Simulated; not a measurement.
Values are calculated unless marked as measured or tabulated.
Species: the copernicium ion Cn2+. Configuration: [Hg] 5f14 6p5 6d9 7s2 (not the ground configuration). Code: a radial shooting solver on a logarithmic mesh with Libxc functionals. Model: scalar-relativistic Kohn-Sham, BLYP, spin-polarised, spherical densities, finite nucleus; open shells are filled with parallel spins first (spin-orbit coupling, left out, can overturn this in heavy ions); Fermi nuclear charge, rms radius 6.07 fm (estimated from 0.836 A^(1/3) + 0.57 fm).

Unscreened Slater integrals over Kohn-Sham orbitals (cm^-1). They are taken over the spin-up orbitals.

\begin{tabular}{lr}
integral & value \\ \hline
F0(7s,7s) & 90539 \\
F0(7s,6d) & 101830 \\
G2(7s,6d) & 34747 \\
F0(7s,6p) & 108960 \\
G1(7s,6p) & 13137 \\
F0(6d,6d) & 124390 \\
F2(6d,6d) & 66666 \\
F4(6d,6d) & 44932 \\
F0(6d,6p) & 141430 \\
F2(6d,6p) & 70427 \\
G1(6d,6p) & 79504 \\
G3(6d,6p) & 50317 \\
F0(6p,6p) & 171230 \\
F2(6p,6p) & 94034 \\
\end{tabular}

Derived for the open shells (J is the average intra-shell exchange parameter used in DFT+U). 6p: J = F2/5 = 18810 cm^-1. 6d: Racah B = F2/49 - 5 F4/441 = 851.1 cm^-1, C = 35 F4/441 = 3566 cm^-1, C/B = 4.19, F4/F2 = 0.674, J = (F2 + F4)/14 = 7971 cm^-1.

Time and hardware: the calculation behind this took 0.47 s on one thread (processor not recorded).
